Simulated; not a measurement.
The numbers below are computed, except where a source is named.
Effect of the nuclear size on neutral nobelium, [Rn] 5f14 7s2. Level of theory: Dirac Kohn-Sham, LDA (Slater exchange, Perdew-Wang correlation), spin-unpolarised, spherical densities, finite nucleus; Fermi nuclear charge, rms radius 5.9 fm (a radial shooting solver on a logarithmic mesh with Libxc functionals). The rms radius is varied about that value; shifts are against it.

rms radius (fm) = 4.8902: total energy shift (eV) -309; density at nucleus (e/bohr^3) 1.653e+07; 1s1/2 shift (meV) -116000; 2s1/2 shift (meV) -21800; 5p1/2 shift (meV) -41.0; 6s1/2 shift (meV) -76.1; 6p1/2 shift (meV) -1.60; 7s1/2 shift (meV) -3.12; 7p1/2 (empty) shift (meV) 2.02
rms radius (fm) = 5.6452: total energy shift (eV) -79.3; density at nucleus (e/bohr^3) 1.489e+07; 1s1/2 shift (meV) -29600; 2s1/2 shift (meV) -5590; 5p1/2 shift (meV) -10.6; 6s1/2 shift (meV) -19.5; 6p1/2 shift (meV) -0.418; 7s1/2 shift (meV) -0.799; 7p1/2 (empty) shift (meV) 0.518
rms radius (fm) = 5.8989: total energy shift (eV) 0; density at nucleus (e/bohr^3) 1.443e+07; 1s1/2 shift (meV) 0.000; 2s1/2 shift (meV) 0.000; 5p1/2 shift (meV) 0.000; 6s1/2 shift (meV) 0.000; 6p1/2 shift (meV) 0.000; 7s1/2 shift (meV) 0.000; 7p1/2 (empty) shift (meV) 0.000
rms radius (fm) = 6.4829: total energy shift (eV) 186; density at nucleus (e/bohr^3) 1.347e+07; 1s1/2 shift (meV) 69600; 2s1/2 shift (meV) 13100; 5p1/2 shift (meV) 24.9; 6s1/2 shift (meV) 45.7; 6p1/2 shift (meV) 0.998; 7s1/2 shift (meV) 1.87; 7p1/2 (empty) shift (meV) -1.21
rms radius (fm) = 6.9135: total energy shift (eV) 327; density at nucleus (e/bohr^3) 1.285e+07; 1s1/2 shift (meV) 122000; 2s1/2 shift (meV) 23000; 5p1/2 shift (meV) 43.8; 6s1/2 shift (meV) 80.2; 6p1/2 shift (meV) 1.77; 7s1/2 shift (meV) 3.28; 7p1/2 (empty) shift (meV) -2.13

Slopes of the eigenvalues against <r^2> in GHz/fm^2, as finite differences over the two radii next to the reference (eigenvalue slopes, not the field-shift constants of lines): 1s1/2 2360000, 2s1/2 445000, 5p1/2 844, 6s1/2 1550, 6p1/2 33.7, 7s1/2 63.6, 7p1/2 (empty) -41.2.

Timing: 5 timed runs behind this needed 0.26 s of wall time each, on one thread (processor not recorded).
